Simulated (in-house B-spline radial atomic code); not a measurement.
Levels of two electrons outside the [Ar] 3d10 4s2 4p6 core along the 38-electron series, above the ground level 4d2 J2; labels give the leading configuration and J, and a prime marks the next level of the same label. Computed with an all-electron radial atomic-structure program (B-spline basis): configuration interaction with many-body perturbation theory for the core, Breit and QED.

| ion | Z | first ionisation energy (eV) | excitation of 4d2 J0 (eV) | core correlation Breit and QED part of 4d2 J0 (eV) | excitation of 4d2 J4 (eV) | core correlation Breit and QED part of 4d2 J4 (eV) | excitation of 4d2 J4' (eV) | core correlation Breit and QED part of 4d2 J4' (eV) | excitation of 4d2 J2'' (eV) | core correlation Breit and QED part of 4d2 J2'' (eV) |
| --- | --- | --- | --- | --- | --- | --- | --- | --- | --- | --- |
| Am57+ | 95 | 3565.0 | 12.666 | 0.18534 | 76.625 | -1.3089 | 141.95 | -1.7291 | 146.41 | -1.5264 |
| Cm58+ | 96 | 3680.7 | 12.883 | 0.19475 | 80.616 | -1.3568 | 149.74 | -1.8079 | 154.29 | -1.596 |
| Bk59+ | 97 | 3798.3 | 13.101 | 0.2043 | 84.767 | -1.4061 | 157.86 | -1.8894 | 162.48 | -1.668 |
| Cf60+ | 98 | 3917.8 | 13.319 | 0.21401 | 89.084 | -1.4568 | 166.3 | -1.9735 | 171.01 | -1.7423 |
| Es61+ | 99 | ? | ? | ? | ? | ? | ? | ? | ? | ? |
| Fm62+ | 100 | ? | ? | ? | ? | ? | ? | ? | ? | ? |
| Md63+ | 101 | ? | ? | ? | ? | ? | ? | ? | ? | ? |
| No64+ | 102 | 4415.0 | 14.195 | 0.25448 | 108.1 | -1.6749 | 203.6 | -2.3387 | 208.65 | -2.0646 |
| Lr65+ | 103 | 4544.2 | 14.415 | 0.26504 | 113.32 | -1.7333 | 213.85 | -2.4373 | 218.99 | -2.1517 |
| Rf66+ | 104 | 4675.3 | 14.635 | 0.2758 | 118.73 | -1.7932 | 224.5 | -2.5386 | 229.71 | -2.2412 |

Fill in the row of Es61+.

first ionisation energy (eV): 4039.2; excitation of 4d2 J0 (eV): 13.538; core correlation Breit and QED part of 4d2 J0 (eV): 0.22387; excitation of 4d2 J4 (eV): 93.571; core correlation Breit and QED part of 4d2 J4 (eV): -1.5091; excitation of 4d2 J4' (eV): 175.09; core correlation Breit and QED part of 4d2 J4' (eV): -2.0606; excitation of 4d2 J2'' (eV): 179.89; core correlation Breit and QED part of 4d2 J2'' (eV): -1.8191.

Fill in the row of Fm62+.

first ionisation energy (eV): 4162.6; excitation of 4d2 J0 (eV): 13.756; core correlation Breit and QED part of 4d2 J0 (eV): 0.2339; excitation of 4d2 J4 (eV): 98.234; core correlation Breit and QED part of 4d2 J4 (eV): -1.5628; excitation of 4d2 J4' (eV): 184.23; core correlation Breit and QED part of 4d2 J4' (eV): -2.1503; excitation of 4d2 J2'' (eV): 189.11; core correlation Breit and QED part of 4d2 J2'' (eV): -1.8984.

Fill in the row of Md63+.

first ionisation energy (eV): 4287.8; excitation of 4d2 J0 (eV): 13.975; core correlation Breit and QED part of 4d2 J0 (eV): 0.2441; excitation of 4d2 J4 (eV): 103.08; core correlation Breit and QED part of 4d2 J4 (eV): -1.618; excitation of 4d2 J4' (eV): 193.73; core correlation Breit and QED part of 4d2 J4' (eV): -2.243; excitation of 4d2 J2'' (eV): 198.69; core correlation Breit and QED part of 4d2 J2'' (eV): -1.9802.

Time and hardware: 10 timed runs behind this needed 46 s to 3.3 min of wall time each (median 1.7 min), on one thread of Arm Neoverse N1 (where recorded). Some hosts were shared with other jobs.
